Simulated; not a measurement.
Reaction (redistribution): `C#C[SiH2]C=O` + `O[SiH](F)S` → `C#C[SiH2]F` + `O=C[SiH](O)S`

Isolated molecules relaxed with PBE0-D4/def2-TZVP; ΔE leaves out vibrations. CCSD(T)/CBS is the MP2 limit (def2-TZVPP, def2-QZVPP) plus CCSD(T) − MP2 in def2-TZVPP, frozen cores. This one scheme is used for every species. DFT in def2-TZVPP. B3LYP here is the variant with VWN-RPA as its local correlation; programs differ in this. One conformer a species, not always the lowest.

```tsv
level	ΔE (kcal/mol)	difference from CCSD(T)/CBS
PBE-D4	2.7	0.3
r2SCAN-D4	2.7	0.3
PBE0-D4	2.7	0.3
B3LYP-D4	2.5	0.1
ωB97X-V	2.6	0.2
ωB97M-V	2.5	0.1
B2PLYP	2.6	0.2
PBE	3.0	0.6
r2SCAN	2.8	0.4
PBE0	2.9	0.5
B3LYP	2.8	0.4
HF/def2-TZVPP	2.8	0.4
MP2/def2-TZVPP	2.2	-0.2
SCS-MP2/def2-TZVPP	2.2	-0.2
CCSD/def2-TZVPP	2.6	0.2
CCSD(T)/def2-TZVPP	2.5	0.1
HF/def2-QZVPP	2.8	0.4
MP2/def2-QZVPP	2.2	-0.2
SCS-MP2/def2-QZVPP	2.2	-0.2
HF/CBS(def2)	2.8	0.4
MP2/CBS(def2)	2.1	-0.3
CCSD/CBS(def2)	2.5	0.1
CCSD(T)/CBS	2.4	0
```

Largest T1 diagnostic among the species: 0.015.

CCSD(T)/CBS has its own doubt, a few kJ/mol and more with outer-core shells, so smaller differences from it don't rank the levels.

Wall times of runs on species here (7 to 9 atoms): PBE-D4/def2-TZVPP single point (4 runs), 1.6 to 3.4 s each on 2 to 4 threads; PBE0-D4/def2-TZVP vibrational analysis (3 runs), 82 s to 4.4 min each on 2 threads. They ran on various Arm Neoverse and Intel Xeon processors (where recorded). Some hosts were shared, so the times are rough. The program was a development build.
